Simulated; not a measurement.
Series GaX3: binding per atom (eV) at several levels, gas phase, relaxed structures. Core potentials for I in the def2 sets, no spin–orbit coupling. Binding counts from free atoms in the multiplicity of their measured ground term, without zero-point energy. A dash marks a value that wasn't run or was left out as unsound. The structures are stationary points that may keep the symmetry of their start.

```
            species    state             geometry  LDA (SPW92)/def2-TZVP  PBE-D4/def2-SVP  B3LYP-D4/6-31G  PBE0-D4/def2-SVP  PBE0-D4/def2-TZVP
              GaBr3  singlet      PBE-D4/def2-SVP                   2.92             2.57               –              2.54               2.53
               GaF3  singlet     PBE-D4/def2-TZVP                   4.31             3.77            3.44              3.56               3.55
               GaH3  singlet  r2SCAN-D4/def2-TZVP                   2.34             2.06            2.13              2.08               2.08
               GaI3  singlet   r2SCAN-D4/def2-SVP                   2.49             2.16               –              2.13               2.14
              GaCl3  singlet     PBE0-D4/def2-SVP                   3.28             2.91            2.45              2.87               2.86
   Ga(OH)3 (GaO3H3)  singlet      PBE-D4/def2-SVP                   4.32             3.73            3.41              3.57               3.59
  Ga(NH2)3 (GaN3H6)  singlet     PBE0-D4/def2-SVP                   3.88             3.40            3.28              3.32               3.33
     GaMe3 (C3H9Ga)  singlet   r2SCAN-D4/def2-SVP                      –             3.73            3.69              3.71               3.69
Ga(OMe)3 (C3H9GaO3)  singlet      PBE-D4/def2-SVP                      –             4.00            3.78              3.90               3.87
```

Estimate the column for PBE-D4/def2-TZVP.

GaBr3 2.55; GaF3 3.73; GaH3 2.06; GaI3 2.16; GaCl3 2.89; Ga(OH)3 (GaO3H3) 3.74; Ga(NH2)3 (GaN3H6) 3.42; GaMe3 (C3H9Ga) 3.71; Ga(OMe)3 (C3H9GaO3) 3.96.

Time and hardware: 85 timed runs behind this (inputs of 4 to 16 atoms) took 0.2 to 42 s of wall time each (median 2.4 s), on 2 to 4 threads of various AMD EPYC, Arm Neoverse and Intel Xeon processors. For example: PBE-D4/def2-SVP single point (9 runs, 4 to 16 atoms), 0.2 to 1.9 s each on 2 to 4 threads; r2SCAN-D4/def2-TZVP relaxation (4 atoms), 1.4 s on 4 threads; PBE-D4/def2-TZVP relaxation (4 atoms), 4.2 s on 4 threads; PBE0-D4/def2-TZVP single point (27 runs, 4 to 16 atoms), 0.35 to 42 s each on 2 to 4 threads. Each time covers all that its run computed. The hosts were shared, so the times are rough. The program was a development build.
